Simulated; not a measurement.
Polarisabilities and homonuclear dispersion coefficients (atomic units). Calculated with a radial shooting solver on a logarithmic mesh with Libxc functionals: scalar-relativistic Kohn-Sham, exchange-only LDA, spin-unpolarised, spherical densities, finite nucleus; Fermi nuclear charge, rms radius of each element as measured or else 0.836 A^(1/3) + 0.57 fm. Response by self-consistent Sternheimer equations with the Hartree and adiabatic exchange-only LDA kernel, the relativistic mass of each level held fixed and spin-orbit coupling left out. For heavy and open-shell atoms this level of theory can miss by tens of per cent. "Uncoupled" leaves out the induced potential. Quadrupole and octupole values are given only where no p, d or f shell is open.

species      configuration  alpha1 (bohr^3)  alpha1, uncoupled  alpha2 (bohr^5)  alpha3 (bohr^7)     C6     C8
Zr+           [Kr] 4d2 5s1            57.18              96.04                -                -  487.6      -
Zn+          [Ar] 3d10 4s1            16.31              24.81            76.96            752.6  69.28   1869
Pm+           [Xe] 4f5 6s1            83.36              190.9                -                -  756.7      -
Zn2+             [Ar] 3d10            3.143              4.061            11.30            42.32  8.552  108.7
Sg2+     [Rn] 5f14 6d3 7s1            22.31              38.65                -                -  188.7      -

Cost: 5 timed runs behind this took 0.67 to 2.3 s of wall time each (median 1.1 s), on one thread (processor not recorded).
